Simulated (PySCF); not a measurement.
Cost of one run: shielding job, `C[CH2][GeH2][GeH2][CH2]CN`.

Method: GIAO PBE0/pcSseg-1 NMR shielding, non-relativistic, gas phase (PySCF 2.14.0, density-fitted response routines). Geometry: GFN2-xTB. Work: shieldings, charges and field gradients, density and orbital grids written, density fitting. A driver script takes a list of jobs; this job's settings line and coordinates (Å) are shown.

Command:
```bash
OMP_NUM_THREADS=1 python probes_run.py task.json out
```

Input:
```
{"job": {"kind": "nmr", "xc": "PBE0", "basis": "pcSseg-1"}, "charge": 0, "multiplicity": 1}
C     -3.369018     1.213152     0.181090
C     -3.225412    -0.296561     0.055969
Ge    -1.450616    -0.797784    -0.679859
Ge     0.392454     0.067403     0.592806
C      2.020076    -1.058769     0.427728
C      3.272502    -0.217603     0.592388
N      3.227086     0.859360    -0.382900
H     -3.281393     1.686086    -0.795970
H     -2.585070     1.615370     0.823771
H     -4.334495     1.482386     0.607103
H     -3.341975    -0.758734     1.037742
H     -4.014909    -0.696017    -0.581823
H     -1.400122    -2.307876    -0.814131
H     -1.396684    -0.342835    -2.122765
H      0.674543     1.502672     0.268244
H      0.013852     0.105525     2.062019
H      2.000719    -1.856741     1.169890
H      2.030489    -1.531803    -0.556287
H      4.174461    -0.848558     0.502638
H      3.278336     0.238527     1.586446
H      3.292823     0.471668    -1.319566
H      4.011944     1.490520    -0.258519
```

Hardware: one thread of an Arm Neoverse V1, no GPU, shared host. PySCF's memory limit was set to 1040 MB.

Problem. How large is the basis?

Solution. 242 functions for 110 electrons, with 1398 fitting functions; the fitted three-index integrals, 1398 × 242 × 243/2 numbers of 8 bytes, come to 310 MiB.

Problem. Estimate the wall time.

Solution. About 94 s. The SCF took 11 cycles.

Problem. How much memory does it need at the peak?

Solution. About 1.1 GiB. Peak memory is the resident size of the whole Python process, interpreter and libraries included.

Problem. At this speed, how long would 5000 such jobs take on 96 cores, one job a core?

Solution. 5000/96 gives 53 rounds of 94 s, about 83 min of wall time and 130 core-hours, if the jobs don't slow each other.

The SCF part of the output:
```
coarse grid: 77752 points
cycle   1  E = -4368.8277368091  dE = -9.680e-01  |g| = 1.248e+00  |ddm| = 4.160e+00
cycle   2  E = -4368.7667735014  dE =  6.096e-02  |g| = 1.277e+00  |ddm| = 1.302e+00
cycle   3  E = -4368.9506787339  dE = -1.839e-01  |g| = 1.365e-01  |ddm| = 8.664e-01
cycle   4  E = -4368.9543127122  dE = -3.634e-03  |g| = 4.030e-02  |ddm| = 1.486e-01
cycle   5  E = -4368.9546732443  dE = -3.605e-04  |g| = 6.089e-03  |ddm| = 3.552e-02
cycle   6  E = -4368.9546801179  dE = -6.874e-06  |g| = 1.404e-03  |ddm| = 7.412e-03
final grid: 162480 points
cycle   7  E = -4368.9546994270  dE = -9.931e-08  |g| = 1.538e-03  |ddm| = 4.102e-03
cycle   8  E = -4368.9546993244  dE =  1.027e-07  |g| = 1.944e-03  |ddm| = 3.546e-03
cycle   9  E = -4368.9546999881  dE = -6.637e-07  |g| = 1.774e-04  |ddm| = 1.659e-03
cycle  10  E = -4368.9546999949  dE = -6.829e-09  |g| = 2.060e-05  |ddm| = 2.003e-04
cycle  11  E = -4368.9546999950  dE = -1.028e-10  |g| = 3.378e-06  |ddm| = 1.968e-05
converged SCF energy = -4368.9546999950
```

On the final grid dE counts from the start density on that grid.

The host was shared with other jobs, so the times are rough.
